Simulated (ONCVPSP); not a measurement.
**PBE ONCV dataset for Ac (Z = 89), scalar-relativistic all-electron reference.**

Input for ONCVPSP 4.0.1:

```
# ATOM AND REFERENCE CONFIGURATION
# atsym  z   nc   nv     iexc    psfile
  Ac 89.00   12    5        4      upf
#
#   n    l    f
    1    0    2.00
    2    0    2.00
    2    1    6.00
    3    0    2.00
    3    1    6.00
    3    2   10.00
    4    0    2.00
    4    1    6.00
    4    2   10.00
    4    3   14.00
    5    0    2.00
    5    1    6.00
    5    2   10.00
    6    0    2.00
    6    1    6.00
    6    2    1.00
    7    0    1.50
#
# PSEUDOPOTENTIAL AND OPTIMIZATION
# lmax
    3
#
#   l,   rc,      ep,       ncon, nbas, qcut
    0    2.60    0.00    4    8    3.80
    1    1.90    0.00    4    8    5.20
    2    1.50    0.00    3    8    9.90
    3    2.65    0.06    5    8    4.20
#
# LOCAL POTENTIAL
# lloc, lpopt,  rc(5),   dvloc0
    4    4    1.25    4.00
#
# VANDERBILT-KLEINMAN-BYLANDER PROJECTORs
# l, nproj, debl
    0    2    2.70
    1    2    1.30
    2    2    0.50
    3    1    3.90
#
# MODEL CORE CHARGE
# icmod, fcfact, rcfact
    0    0.00    0.00
#
# LOG DERIVATIVE ANALYSIS
# epsh1, epsh2, depsh
   -5.00    5.00    0.04
#
# OUTPUT GRID
# rlmax, drl
    6.00    0.01
#
# TEST CONFIGURATIONS
# ncnf
    4
# nvcnf
#   n    l    f
    5
    5    2   10.00
    6    0    2.00
    6    1    6.00
    6    2    1.00
    7    0    2.00
#
    5
    5    2   10.00
    6    0    2.00
    6    1    6.00
    6    2    1.00
    7    0    1.00
#
    5
    5    2   10.00
    6    0    2.00
    6    1    6.00
    6    2    1.00
    7    0    0.00
#
    5
    5    2   10.00
    6    0    1.00
    6    1    6.00
    6    2    1.00
    7    0    2.00
#
```

Command:

```bash
oncvpsp.x < Ac.dat > Ac.out
```

The program printed (shortened: citation, most of the input echo, consistency checks and plot data are left out):

```
ONCVPSP  (Optimized Norm-Conservinng Vanderbilt PSeudopotential)
scalar-relativistic version 4.0.1

#   n    l    f        energy (Ha)
    1    0    2.00    -3.9368619E+03
    2    0    2.00    -7.2684873E+02
    2    1    6.00    -6.1006501E+02
    3    0    2.00    -1.8132905E+02
    3    1    6.00    -1.4864048E+02
    3    2   10.00    -1.1891305E+02
    4    0    2.00    -4.5133342E+01
    4    1    6.00    -3.4447232E+01
    4    2   10.00    -2.3226381E+01
    4    3   14.00    -1.1154785E+01
    5    0    2.00    -9.7591091E+00
    5    1    6.00    -6.5379371E+00
    5    2   10.00    -3.0464442E+00
    6    0    2.00    -1.5930136E+00
    6    1    6.00    -8.4057175E-01
    6    2    1.00    -1.7449651E-01
    7    0    1.50    -2.2924011E-01

Reference configufation results
  iterations    23
  all-electron total energy (Ha)   -2.57037834D+04

Begin loop to  construct optimized pseudo wave functions
and semi-local pseudopoentials for all angular momenta

Calculating optimized projector #   1

 for l=   0

    Fraction of norm inside rc  0.960141
    Optimizing pswf for qcut=   3.80 a_B^-1,  ecut=   7.20 Ha
    Residual kinetic energy error=  1.37D-04 Ha

    Energy error per electron        Cutoff
         Ha          eV             Ha
         0.01000     0.27211        3.35
         0.00100     0.02721        5.72
         0.00010     0.00272        8.02
         0.00001     0.00027       25.48

Calculating optimized projector #   2

 for l=   0

    Fraction of norm inside rc  0.095238
    Optimizing pswf for qcut=   3.80 a_B^-1,  ecut=   7.20 Ha
    Residual kinetic energy error=  2.02D-04 Ha

    Energy error per electron        Cutoff
         Ha          eV             Ha
         0.01000     0.27211        1.95
         0.00100     0.02721        5.84
         0.00010     0.00272        8.84
         0.00001     0.00027       29.14

   Wellstate for l =  1  n =  7
     eigenvalue =   0.4594
     asymptotic potential =   0.9594
     half-point radius =  3.5464

Calculating optimized projector #   1

 for l=   1

    Fraction of norm inside rc  0.496631
    Optimizing pswf for qcut=   5.20 a_B^-1,  ecut=  13.53 Ha
    Residual kinetic energy error=  1.67D-04 Ha

    Energy error per electron        Cutoff
         Ha          eV             Ha
         0.01000     0.27211        8.57
         0.00100     0.02721       11.50
         0.00010     0.00272       15.07
         0.00001     0.00027       47.64

Calculating optimized projector #   2

 for l=   1

    Fraction of norm inside rc  0.151176
    Optimizing pswf for qcut=   5.20 a_B^-1,  ecut=  13.53 Ha
    Residual kinetic energy error=  2.47D-04 Ha

    Energy error per electron        Cutoff
         Ha          eV             Ha
         0.01000     0.27211        8.36
         0.00100     0.02721       11.52
         0.00010     0.00272       29.35
         0.00001     0.00027       72.46

Calculating optimized projector #   1

 for l=   2

    Fraction of norm inside rc  0.932596
    Optimizing pswf for qcut=   9.90 a_B^-1,  ecut=  48.99 Ha
    Residual kinetic energy error=  7.92D-07 Ha

    Energy error per electron        Cutoff
         Ha          eV             Ha
         0.01000     0.27211       29.86
         0.00100     0.02721       36.11
         0.00010     0.00272       41.02
         0.00001     0.00027       44.93

Calculating optimized projector #   2

 for l=   2

    Fraction of norm inside rc  0.039417
    Optimizing pswf for qcut=   9.90 a_B^-1,  ecut=  48.99 Ha
    Residual kinetic energy error=  2.20D-07 Ha

    Energy error per electron        Cutoff
         Ha          eV             Ha
         0.01000     0.27211       23.52
         0.00100     0.02721       31.27
         0.00010     0.00272       37.55
         0.00001     0.00027       42.50

WARNING wellstate: localized bound state found for n= 5 l= 3
WARNING this state with energy -0.09746623
WARNING will be used for the first projector

Calculating optimized projector #   1

 for l=   3

    Fraction of norm inside rc  0.784691
    Optimizing pswf for qcut=   4.20 a_B^-1,  ecut=   8.83 Ha
    Residual kinetic energy error=  1.11D-01 Ha

    Energy error per electron        Cutoff
         Ha          eV             Ha
         0.01000     0.27211       29.16
         0.00100     0.02721       36.08
         0.00010     0.00272       39.71
         0.00001     0.00027       48.23

Construct Vanderbilt / Kleinmman-Bylander projectors

B matrix Hermiticity error, ll=   0
   1   2    1.1941E-04

  Orthonormal projector coefficients  6.6593E+00  1.2156E+00

B matrix Hermiticity error, ll=   1
   1   2    1.5343E-04

  Orthonormal projector coefficients  6.5739E+00  8.2717E-01

B matrix Hermiticity error, ll=   2
   1   2    4.4467E-04

  Orthonormal projector coefficients -4.9264E+00 -1.0926E+00

Pseudoatom total energy -157.960372

Diagnostic tests using Vanderbilt-Kleinman-Bylander pseudopotentials
  1 or more projectors used as specified by nproj input data

   l    rcore       rmatch      e in        delta e   norm test  slope test

   0   2.6048094   2.6838970  -1.5930136   0.0000005   1.0001091   1.0001030
   0   2.6048094   2.6838970  -0.2292401   0.0000011   1.0000285   1.0000252

   1   1.9084507   1.9663954  -0.8405717  -0.0000043   1.0000786   1.0001016
   1   1.9084507   1.9663954   0.4594283   0.0000010   1.0002924   1.0002924

   2   1.5023175   1.5479311  -3.0464442  -0.0000393   1.0003070   1.0003160
   2   1.5023175   1.5479311  -0.1744965   0.0000171   1.0001194   1.0001099

   3   2.6519778   2.7324976  -0.0974662   0.0000004   1.0000019   0.9999969

 Testing for bound ghosts
   n   l    E NL Schr. Eq   E Basis Diag.   E Cutoff

   1   0       -1.593013       -1.592979     39.05
   2   0       -0.229239       -0.219771     39.05

   2   1       -0.840576       -0.840102     82.82

   3   2       -3.046483       -3.046468    153.64
   4   2       -0.174479       -0.066833    153.64

   4   3       -0.097466       -0.096410     42.13

 Testing for highly-localized positive-energy ghosts
       l    <radius>/rc     E Basis Diag.   E Cutoff

       0        0.239623        0.456396     39.05  WARNING - GHOST(+)

       1        0.636116        3.428680     82.82  WARNING - GHOST(+)

Test configuration 0

   n   l     f        eae           eps        diff
   1   0  2.0000-3936.86194880
   2   0  2.0000 -726.84872694
   2   1  6.0000 -610.06500875
   3   0  2.0000 -181.32904922
   3   1  6.0000 -148.64048213
   3   2 10.0000 -118.91304959
   4   0  2.0000  -45.13334167
   4   1  6.0000  -34.44723185
   4   2 10.0000  -23.22638134
   4   3 14.0000  -11.15478536
   5   0  2.0000   -9.75910907
   5   1  6.0000   -6.53793707
   5   2 10.0000   -3.04644416   -3.04648341   -3.93D-05
   6   0  2.0000   -1.59301356   -1.59301304    5.24D-07
   6   1  6.0000   -0.84057175   -0.84057602   -4.27D-06
   6   2  1.0000   -0.17449651   -0.17447945    1.71D-05
   7   0  1.5000   -0.22924011   -0.22923903    1.08D-06

    Total energies and differences
      AE_ref= -2.57037834D+04  AE_tst= -2.57037834D+04  dif=  0.00D+00
      PS_ref= -1.57960372D+02  PS_tst= -1.57960372D+02  dif=  5.68D-14
      PSP excitation error= -5.68D-14

Test configuration 1

   n   l     f        eae           eps        diff
   1   0  2.0000-3936.75964276
   2   0  2.0000 -726.74668647
   2   1  6.0000 -609.96296862
   3   0  2.0000 -181.22699204
   3   1  6.0000 -148.53842503
   3   2 10.0000 -118.81100840
   4   0  2.0000  -45.03128508
   4   1  6.0000  -34.34518221
   4   2 10.0000  -23.12434158
   4   3 14.0000  -11.05274549
   5   0  2.0000   -9.65715540
   5   1  6.0000   -6.43603385
   5   2 10.0000   -2.94468589   -2.94417524    5.11D-04
   6   0  2.0000   -1.49158693   -1.49129188    2.95D-04
   6   1  6.0000   -0.73944880   -0.73949246   -4.37D-05
   6   2  1.0000   -0.08277037   -0.08277472   -4.36D-06
   7   0  2.0000   -0.14497874   -0.14496255    1.62D-05

    Total energies and differences
      AE_ref= -2.57037834D+04  AE_tst= -2.57038766D+04  dif= -9.33D-02
      PS_ref= -1.57960372D+02  PS_tst= -1.58053677D+02  dif= -9.33D-02
      PSP excitation error=  2.41D-05

Test configuration 2

   n   l     f        eae           eps        diff
   1   0  2.0000-3936.97444227
   2   0  2.0000 -726.96091656
   2   1  6.0000 -610.17719622
   3   0  2.0000 -181.44124361
   3   1  6.0000 -148.75267554
   3   2 10.0000 -119.02522792
   4   0  2.0000  -45.24551349
   4   1  6.0000  -34.55939204
   4   2 10.0000  -23.33852785
   4   3 14.0000  -11.26693063
   5   0  2.0000   -9.87109469
   5   1  6.0000   -6.64983989
   5   2 10.0000   -3.15813610   -3.15898879   -8.53D-04
   6   0  2.0000   -1.70407783   -1.70450865   -4.31D-04
   6   1  6.0000   -0.95085297   -0.95081929    3.37D-05
   6   2  1.0000   -0.27369279   -0.27366342    2.94D-05
   7   0  1.0000   -0.31870128   -0.31874335   -4.21D-05

    Total energies and differences
      AE_ref= -2.57037834D+04  AE_tst= -2.57036466D+04  dif=  1.37D-01
      PS_ref= -1.57960372D+02  PS_tst= -1.57823573D+02  dif=  1.37D-01
      PSP excitation error= -4.61D-05

Test configuration 3

   n   l     f        eae           eps        diff
   1   0  2.0000-3937.22573634
   2   0  2.0000 -727.21147405
   2   1  6.0000 -610.42774363
   3   0  2.0000 -181.69177052
   3   1  6.0000 -149.00319744
   3   2 10.0000 -119.27572272
   4   0  2.0000  -45.49592035
   4   1  6.0000  -34.80975974
   4   2 10.0000  -23.58885545
   4   3 14.0000  -11.51725124
   5   0  2.0000  -10.12084807
   5   1  6.0000   -6.89931924
   5   2 10.0000   -3.40697541   -3.41053331   -3.56D-03
   6   0  2.0000   -1.95050922   -1.95237265   -1.86D-03
   6   1  6.0000   -1.19388860   -1.19385008    3.85D-05
   6   2  1.0000   -0.49092224   -0.49095966   -3.74D-05

    Total energies and differences
      AE_ref= -2.57037834D+04  AE_tst= -2.57032332D+04  dif=  5.50D-01
      PS_ref= -1.57960372D+02  PS_tst= -1.57409897D+02  dif=  5.50D-01
      PSP excitation error= -2.98D-04

Test configuration 4

   n   l     f        eae           eps        diff
   1   0  2.0000-3937.20381601
   2   0  2.0000 -727.18614182
   2   1  6.0000 -610.40238137
   3   0  2.0000 -181.66567303
   3   1  6.0000 -148.97706146
   3   2 10.0000 -119.24955431
   4   0  2.0000  -45.46860280
   4   1  6.0000  -34.78216248
   4   2 10.0000  -23.56099325
   4   3 14.0000  -11.48927636
   5   0  2.0000  -10.08803324
   5   1  6.0000   -6.86439454
   5   2 10.0000   -3.36551185   -3.38458872   -1.91D-02
   6   0  1.0000   -1.86302397   -1.87774538   -1.47D-02
   6   1  6.0000   -1.08075148   -1.08090556   -1.54D-04
   6   2  1.0000   -0.34593882   -0.34548354    4.55D-04
   7   0  2.0000   -0.36424599   -0.36520525   -9.59D-04

    Total energies and differences
      AE_ref= -2.57037834D+04  AE_tst= -2.57022051D+04  dif=  1.58D+00
      PS_ref= -1.57960372D+02  PS_tst= -1.56374182D+02  dif=  1.59D+00
      PSP excitation error= -7.94D-03
```

The run took about 6.8 s on one core of a shared server CPU.
